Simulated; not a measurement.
Values are calculated unless marked as measured or tabulated.
Question: The mean radii <r> (bohr) of the occupied orbitals of an atom or ion are listed with their occupations. Level of theory: Dirac Kohn-Sham, LB94 model potential, spin-unpolarised, spherical densities, finite nucleus; Fermi nuclear charge, rms radius of each element as measured or else 0.836 A^(1/3) + 0.57 fm (a radial shooting solver on a logarithmic mesh with Libxc functionals).

orbital  occ.      <r>
1s1/2       2  0.01259
2s1/2       2  0.05194
2p1/2       2  0.04166
2p3/2       4  0.05261
3s1/2       2   0.1356
3p1/2       2   0.1268
3p3/2       4   0.1464
3d3/2       4   0.1258
3d5/2       6   0.1315
4s1/2       2   0.2937
4p1/2       2   0.2908
4p3/2       4   0.3286
4d3/2       4   0.3231
4d5/2       6   0.3341
4f5/2       6   0.3181
4f7/2       8   0.3234
5s1/2       2   0.5986
5p1/2       2   0.6174
5p3/2       4   0.6973
5d3/2       4   0.7630
5d5/2       6   0.7892
6s1/2       2    1.256
6p1/2       2    1.362
6p3/2       4    1.546
5f5/2       5    1.028

Name the element and its charge. Open shells, if any, fill j = l - 1/2 first.

Answer: Z = 97, berkelium, charge +6: Bk6+ in [Rn] 5f5. The 1s radius gives Z: for a bare nucleus <r> = (2 gamma + 1)/(2Z) with gamma = sqrt(1 - (Z/c)^2), 0.01244 bohr for Z = 97, and screening makes it slightly larger (0.01259 here). The occupations add up to 91, and the charge is Z minus that.

Cost: the run behind this needed 0.25 s of wall time on one thread (processor not recorded).
